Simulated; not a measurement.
Basis-set extrapolation for CH₈OSi₃, SMILES `C1O[SiH2][SiH2][SiH2]1` (PBE0-D4/def2-TZVP geometry, frozen core). Multiplicity 1, RHF reference.

```
                      def2-TZVPP   def2-QZVPP
                 HF  -984.284481  -984.316686
    MP2 correlation    -0.771270    -0.828807
CCSD(T) correlation    -0.869415      not run
```

Energies in hartree. Use E(X) = E(∞) + A·exp(−7.88·√X) for Hartree–Fock and E(X) = E(∞) + B·X^(−2.97) for correlation, with X = 3 and 4, and add CCSD(T) minus MP2 of the smaller set to the MP2 limit.

**Question.** What is the CCSD(T) energy at the basis-set limit?

**Answer.** HF limit: -984.316686 + (-0.032205) × 0.13774 = -984.32112. MP2 limit: -0.828807 + (-0.057537) × 0.74074 = -0.87143. Higher-order term: -0.869415 − (-0.771270) = -0.09815. Total: -985.29070 hartree, 359.2 kJ/mol below CCSD(T)/def2-TZVPP.

Wall-clock times of runs on this molecule (13 atoms): PBE0-D4/def2-TZVPP single point, 6.5 s; PBE0-D4/def2-TZVP vibrational analysis, 4.6 min. They ran on 4 threads of Intel Xeon Platinum 8375C. The hosts were shared, and the program was a development build.
